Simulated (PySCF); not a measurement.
CF3, charge +1, triplet, at a GFN2-xTB geometry of the parent state (a state made from the parent by changing its charge; the spin is typed, not shown lowest); B3LYP/cc-pVDZ run with PySCF.

Input for PySCF:
```python
from pyscf import gto, scf, dft

mol = gto.Mole()
mol.atom = '''
    F    -0.61970144    1.10330442   -0.05681889
    C    -0.00906407   -0.00843182    0.30888598
    F    -0.64050898   -1.08653107   -0.11720652
    F     1.26625314   -0.01115214   -0.03189858
'''
mol.basis = 'cc-pvdz'
mol.charge = 1
mol.spin = 2
mol.verbose = 5
mol.build()

mf = dft.ROKS(mol)
mf.xc = 'b3lyp'
mf.kernel()
mf.analyze()
```

Output, abridged:

```
PySCF version 2.14.0

[INPUT] verbose = 5
[INPUT] max_memory = 4000
[INPUT] num. atoms = 4
[INPUT] num. electrons = 32
[INPUT] charge = 1
[INPUT] spin (= nelec alpha-beta = 2S) = 2
[INPUT] symmetry False subgroup None
[INPUT] Mole.unit = angstrom
[INPUT] Symbol           X                Y                Z      unit          X                Y                Z       unit  Magmom
[...]
[INPUT] ---------------- BASIS SET ----------------
[INPUT] l, kappa, [nprim/nctr], expnt,             c_1 c_2 ...
[INPUT] F
[...]
                                2207              0.005553 -0.001308
                                502.8             0.028267 -0.006495
                                142.6             0.106444 -0.026691
                                46.47             0.286814 -0.07369
                                16.7              0.448641 -0.170776
                                6.356             0.264761 -0.112327
                                1.316             0.015333 0.562814
[...]
                                4.977             0.235718
                                1.347             0.508521
[...]
[INPUT] C
[...]
                                1000              0.005329 -0.001154
                                228               0.027077 -0.005725
                                64.71             0.101718 -0.023312
                                21.06             0.27474 -0.063955
                                7.495             0.448564 -0.149981
                                2.797             0.285074 -0.127262
                                0.5215            0.015204 0.544529
[...]
                                2.002             0.20948
                                0.5456            0.508557
[...]
nuclear repulsion = 123.637577494318
number of shells = 20
number of NR pGTOs = 104
number of NR cGTOs = 56
basis = cc-pvdz
ecp = {}

******** <class 'pyscf.dft.roks.ROKS'> ********
method = ROKS
initial guess = minao
damping factor = 0
level_shift factor = 0
DIIS = <class 'pyscf.scf.diis.CDIIS'>
diis_start_cycle = 1
diis_space = 8
diis_damp = 0
SCF conv_tol = 1e-09
SCF conv_tol_grad = None
SCF max_cycles = 50
direct_scf = True
direct_scf_tol = 1e-13
num. doubly occ = 15  num. singly occ = 2
XC library pyscf.dft.libxc version 7.1.2
    S. Lehtola, C. Steigemann, M. J. T. Oliveira, and M. A. L. Marques,  SoftwareX 7, 1–5 (2018)
XC functionals = b3lyp
    P. J. Stephens, F. J. Devlin, C. F. Chabalowski, and M. J. Frisch,  J. Phys. Chem. 98, 11623 (1994)
radial grids:
    Treutler-Ahlrichs [JCP 102, 346 (1995); DOI:10.1063/1.469408] (M4) radial grids

becke partition: Becke, JCP 88, 2547 (1988); DOI:10.1063/1.454033
pruning grids: <function nwchem_prune>
grids dens level: 3
symmetrized grids: False
atomic radii adjust function: <function treutler_atomic_radii_adjust>
small_rho_cutoff = 0
Set gradient conv threshold to 3.16228e-05
atom F rad-grids = 75, ang-grids = [ 50  50  50  50  50  50  50  50  50  50  50  50  50  50  50  50  50  50
  50  50  50  50  86  86  86  86  86  86  86  86  86 266 266 266 266 266
 266 302 302 302 302 302 302 302 302 302 302 302 302 302 302 302 302 302
 302 302 266 266 266 266 266 266 266 266 266 266 266 266 266 266 266 266
 266 266 266]
atom C rad-grids = 75, ang-grids = [ 50  50  50  50  50  50  50  50  50  50  50  50  50  50  50  50  50  50
  50  50  50  50  86  86  86  86  86  86  86  86  86  86 266 266 266 266
 266 266 302 302 302 302 302 302 302 302 302 302 302 302 302 302 302 302
 302 302 302 302 266 266 266 266 266 266 266 266 266 266 266 266 266 266
 266 266 266]
tot_boxes 1440, boxes in each direction [10 10  8]
Padding 0 grids
tot grids = 56904
nelec by numeric integration = [16.47663983 16.47663983]
E1 = -713.4823123435042  E2 = 251.73086096309794  Ecoul = 288.3018073095171  Exc = -36.57094634641913
init E= -338.113873886088
cond(S) = 132.38514856407573
[...]
                  Roothaan           | alpha              | beta
[...]
converged SCF energy = -337.012276775229
Total Energy =                        -337.012276775229225
[...]
1 C 3dxy        -0.00023  -0.06577  -0.02880  -0.00020   0.18836
1 C 3dyz         0.00769   0.20404   0.06177   0.00668  -0.01344
1 C 3dz^2       -0.16244   0.00635   0.01346  -0.14116   0.00042
1 C 3dxz         0.00826  -0.06686   0.20629   0.00719   0.02622
1 C 3dx2-y2     -0.00001  -0.01381   0.05723  -0.00000   0.22533
2 F 1s           0.00020  -0.00026  -0.00028  -0.00046  -0.00003
2 F 2s           0.00038  -0.00054  -0.00060   0.00033  -0.00024
2 F 3s           0.05051  -0.09126  -0.10125  -0.14766  -0.01873
2 F 2px         -0.00150   0.00202   0.00038   0.00097  -0.00442
2 F 2py         -0.00247   0.00125   0.00249   0.00170   0.00254
2 F 2pz          0.00317  -0.00228  -0.00256   0.00245   0.00010
2 F 3px          0.02350  -0.05528  -0.00603  -0.04476   0.03023
2 F 3py          0.03880  -0.03077  -0.06683  -0.07670  -0.03341
2 F 3pz         -0.04306  -0.00140  -0.00082  -0.04224  -0.00630
2 F 3dxy         0.31613  -0.43029  -0.17110  -0.28921   0.14640
2 F 3dyz        -0.33705   0.03420   0.02543  -0.33755  -0.16288
2 F 3dz^2       -0.18917   0.29733   0.33063   0.16919   0.01032
2 F 3dxz        -0.19957  -0.00371   0.03128  -0.19895   0.13127
2 F 3dx2-y2     -0.16899  -0.12355   0.41831   0.16439   0.42465
3 F 1s           0.00020  -0.00012   0.00036  -0.00046  -0.00011
3 F 2s           0.00038  -0.00025   0.00077   0.00033  -0.00094
3 F 3s           0.05052  -0.04206   0.12967  -0.14765  -0.07462
3 F 2px          0.00267  -0.00091   0.00276  -0.00212   0.00023
3 F 2py         -0.00012  -0.00134  -0.00057  -0.00004   0.00338
3 F 2pz          0.00335  -0.00116   0.00344   0.00231   0.00073
3 F 3px         -0.04234   0.02554  -0.07740   0.09146   0.05473
3 F 3py          0.00167   0.04063   0.01411   0.00013  -0.02852
3 F 3pz         -0.04600   0.00235  -0.00340  -0.03615  -0.02418
3 F 3dxy        -0.01825  -0.40052  -0.14304  -0.00275   0.30125
3 F 3dyz        -0.00651  -0.00574   0.00509  -0.00357  -0.10637
3 F 3dz^2       -0.14087   0.13380  -0.41307   0.21233   0.05566
3 F 3dxz         0.43410  -0.05123   0.11981   0.34607   0.29284
3 F 3dx2-y2      0.33021  -0.15210   0.44232  -0.35769  -0.33142
               #56
0 F 1s          -0.00005
0 F 2s          -0.00041
0 F 3s          -0.03226
0 F 2px         -0.00432
0 F 2py         -0.00233
0 F 2pz          0.00008
0 F 3px          0.02475
0 F 3py          0.04103
0 F 3pz         -0.00897
0 F 3dxy        -0.11090
0 F 3dyz         0.17988
0 F 3dz^2        0.03341
0 F 3dxz         0.09474
0 F 3dx2-y2      0.44516
1 C 1s           0.00000
1 C 2s          -0.00000
1 C 3s           0.00000
1 C 2px          0.00173
1 C 2py          0.00196
1 C 2pz          0.00010
1 C 3px         -0.04910
1 C 3py         -0.05551
1 C 3pz         -0.00296
1 C 3dxy        -0.22687
1 C 3dyz         0.00265
1 C 3dz^2        0.00104
1 C 3dxz         0.01212
1 C 3dx2-y2      0.18840
2 F 1s           0.00014
2 F 2s           0.00122
2 F 3s           0.09699
2 F 2px         -0.00068
2 F 2py          0.00076
2 F 2pz         -0.00082
2 F 3px          0.04204
2 F 3py          0.05563
2 F 3pz          0.03525
2 F 3dxy         0.39670
2 F 3dyz         0.33340
2 F 3dz^2       -0.03278
2 F 3dxz         0.23619
2 F 3dx2-y2     -0.12631
3 F 1s          -0.00010
3 F 2s          -0.00081
3 F 3s          -0.06472
3 F 2px          0.00013
3 F 2py         -0.00394
3 F 2pz          0.00044
3 F 3px          0.04802
3 F 3py          0.03313
3 F 3pz         -0.01937
3 F 3dxy        -0.35042
3 F 3dyz         0.12991
3 F 3dz^2        0.05888
3 F 3dxz         0.23922
3 F 3dx2-y2     -0.29293
 ** Mulliken pop on meta-lowdin orthogonal AOs  **
 ** Mulliken pop  **
 ** Mulliken atomic charges  **
charge of    0F =      0.08803
charge of    1C =      0.73591
charge of    2F =      0.08802
charge of    3F =      0.08804

WARN: System has nonzero charge 1; the dipole moment is origin-dependent.
Location of origin: [0. 0. 0.]

Dipole moment(X, Y, Z, Debye): -0.00522, -0.00492,  0.18106
```
